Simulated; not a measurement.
Rh IV, 42 electrons, occupied as [Kr] 4d6 (the NIST ground configuration). All-electron calculation, Dirac Kohn-Sham, BLYP, spin-unpolarised, spherical densities, finite nucleus; open shells fill j = l - 1/2 first; Fermi nuclear charge, rms radius 4.4945 fm. Program: a radial shooting solver on a logarithmic mesh with Libxc functionals.

Normalised radial functions P(r) = r R(r) (large component), r in bohr:

| r | 4d5/2 | 5s1/2 |
|---|---|---|
| 0.001722 | 0.0000 | 0.0261 |
| 0.002279 | 0.0000 | 0.0331 |
| 0.003039 | 0.0000 | 0.0419 |
| 0.004054 | 0.0001 | 0.0523 |
| 0.005363 | 0.0001 | 0.0638 |
| 0.007154 | 0.0003 | 0.0764 |
| 0.009541 | 0.0006 | 0.0884 |
| 0.01262 | 0.0013 | 0.0969 |
| 0.01684 | 0.0030 | 0.0986 |
| 0.02246 | 0.0065 | 0.0875 |
| 0.02971 | 0.0136 | 0.0590 |
| 0.03963 | 0.0279 | 0.0079 |
| 0.05286 | 0.0548 | -0.0612 |
| 0.06994 | 0.1004 | -0.1285 |
| 0.09328 | 0.1743 | -0.1637 |
| 0.1244 | 0.2756 | -0.1235 |
| 0.1646 | 0.3826 | 0.0018 |
| 0.2196 | 0.4544 | 0.1677 |
| 0.2928 | 0.4160 | 0.2478 |
| 0.3875 | 0.2159 | 0.1357 |
| 0.5168 | -0.1480 | -0.1434 |
| 0.6893 | -0.5622 | -0.3705 |
| 0.9193 | -0.8547 | -0.3003 |
| 1.216 | -0.9026 | 0.0757 |
| 1.622 | -0.7295 | 0.5292 |
| 2.164 | -0.4547 | 0.7467 |
| 2.863 | -0.2155 | 0.6311 |
| 3.818 | -0.0677 | 0.3330 |
| 5.093 | -0.0123 | 0.1005 |
| 6.739 | -0.0012 | 0.0165 |
| 8.988 | 0.0000 | 0.0011 |

4d5/2: eigenvalue -39.112 eV, 1 radial node at r = 0.465 bohr, <r> = 1.38 bohr, 90 % of the charge inside 2.14 bohr. 5s1/2 (empty): eigenvalue -29.928 eV, 4 radial nodes at r = 0.0411, 0.164, 0.451, 1.16 bohr, <r> = 2.47 bohr, 90 % of the charge inside 3.54 bohr.

The calculation behind this took 0.11 s (wall time) on one thread of Arm Neoverse V2. The host was shared with other jobs.
